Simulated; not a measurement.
The numbers below are computed, except where a source is named.
Exchange energies: the exact (Fock) value of the Kohn-Sham orbitals and density-functional approximations, as 100 (|E| - |E exact|)/|E exact|, negative where the magnitude is too small. Species: Ac2+ [Rn] 7s1; Be [He] 2s2. Level of theory: non-relativistic Kohn-Sham, PBE, spin-polarised, spherical densities, point nucleus (a radial shooting solver on a logarithmic mesh with Libxc functionals). Every spin shell is full or empty, so the densities are truly spherical. Functionals are evaluated on that one density, not self-consistently.

| functional | Ac2+ | Be |
|---|---|---|
| exact (hartree) | -408.069 | -2.65953 |
| LDA | -3.67 | -13.15 |
| B88 | +0.02 | -0.16 |
| PBEsol | -1.77 | -5.37 |
| revPBE | -0.30 | +0.32 |
| WC | -0.63 | -3.08 |
| SOGGA | -1.77 | -5.52 |
| G96 | +0.43 | -0.18 |
| TPSS | -0.49 | +0.50 |
| SCAN | 0.00 | -0.17 |
| r2SCAN | -0.24 | -0.22 |
| MVS | +0.02 | -0.32 |

Of two timed runs behind this, the shorter took 0.09 s of wall time and the longer 0.34 s, on one thread (processor not recorded).
